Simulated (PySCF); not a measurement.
H8N3Si3 (SMILES [N]1[SiH2]N[SiH2]N[SiH2]1), doublet, geometry from GFN2-xTB; HF/6-31G (PySCF).

A correct input:

The PySCF input:
```python
from pyscf import gto, scf

mol = gto.Mole()
mol.atom = '''
    N     0.98951627    1.39054097   -0.08015020
    Si    1.77745751   -0.10135527   -0.09070054
    N     0.68442543   -1.45949553   -0.00842453
    Si   -1.03566260   -1.45575509    0.09111866
    N    -1.60114523    0.17168650    0.07412170
    Si   -0.67587704    1.64955767   -0.00209530
    H     2.64858170   -0.18534582    1.08961243
    H     2.52356931   -0.23496711   -1.34940959
    H     1.10739602   -2.37177229   -0.01460315
    H    -1.58304407   -2.16362642   -1.07685770
    H    -1.44350927   -2.09114278    1.35429670
    H    -2.60043831    0.27446081    0.11930991
    H    -1.10399704    2.35397978   -1.21839550
    H    -0.98098378    2.40502782    1.22069872
'''
mol.basis = '6-31g'
mol.spin = 1
mol.verbose = 4
mol.build()

mf = scf.UHF(mol)
mf.kernel()
```

It converges to -1034.60515 Eh.

Edit:
```diff
 mf = scf.UHF(mol)
+mf.max_cycles = 200
+mf.conv_tol = 1e-2
 mf.kernel()
```

Problem. What does the program do after this edit?

Solution. mf.max_cycles is no attribute (max_cycle is), and conv_tol is loose. The run ends without an error, but with the wrong result: -1034.60499 Eh against -1034.60515 Eh for the correct input (0.100 kcal/mol).

Edit:
```diff
 mol.spin = 1
+mol.charge = 1
 mol.build()
```

Problem. Predict the outcome of the edited job.

Solution. The charge was typed as 1. The program stops before any SCF cycle: `RuntimeError: Electron number 70 and spin 1 are not consistent`.

Edit:
```diff
-    Si   -0.67587704    1.64955767   -0.00209530
+Si   -0.67587704    1.64955767
```

Problem. What does the program do after this edit?

Solution. The z coordinate of atom 6 was lost. The program stops before any SCF cycle: `ValueError: Coordinates error in Si   -0.67587704    1.64955767`.

Edit:
```diff
 mol.basis = '6-31g'
-mol.spin = 1
 mol.build()
```

Problem. Predict the outcome of the edited job.

Solution. spin was left out for an open shell. The program stops before any SCF cycle: `RuntimeError: Electron number 71 and spin 0 are not consistent`.
